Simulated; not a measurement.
Polarisabilities and homonuclear dispersion coefficients (atomic units). Calculated with a radial shooting solver on a logarithmic mesh with Libxc functionals: scalar-relativistic Kohn-Sham, exchange-only LDA, spin-polarised, spherical densities, finite nucleus; open shells are filled with parallel spins first (spin-orbit coupling, left out, can overturn this in heavy ions); Fermi nuclear charge, rms radius of each element as measured or else 0.836 A^(1/3) + 0.57 fm. Response by self-consistent Sternheimer equations with the Hartree and adiabatic exchange-only LDA kernel, the relativistic mass of each level held fixed and spin-orbit coupling left out. For heavy and open-shell atoms this level of theory can miss by tens of per cent. "Uncoupled" leaves out the induced potential. Quadrupole and octupole values are given only where no p, d or f shell is open.

\begin{tabular}{lrrrrrrrr}
species & configuration & alpha1 (bohr^3) & alpha1, uncoupled & alpha2 (bohr^5) & alpha3 (bohr^7) & C6 & C8 & recommended alpha1 \\ \hline
Gd+ & [Xe] 4f7 5d1 6s1 & 69.04 & 105.2 & - & - & 640.6 & - & - \\
Zr+ & [Kr] 4d2 5s1 & 56.87 & 89.25 & - & - & 487.1 & - & - \\
I+ & [Kr] 4d10 5s2 5p4 & 21.20 & 35.09 & - & - & 185.5 & - & - \\
No+ & [Rn] 5f14 7s1 & 45.50 & 72.26 & 612.7 & 6944 & 378.2 & 21800 & - \\
Ra+ & [Rn] 7s1 & 104.6 & 141.8 & 2859 & 37270 & 1191 & 123000 & - \\
Sg & [Rn] 5f14 6d4 7s2 & 67.46 & 143.6 & - & - & 882.1 & - & 40 +/- 4 \\
\end{tabular}

Recommended values: Schwerdtfeger and Nagle, table of static dipole polarisabilities (2023 update), measured or computed.

Cost: 6 timed runs behind this needed 0.86 to 2.5 s of wall time each (median 1.7 s), on one thread (processor not recorded).
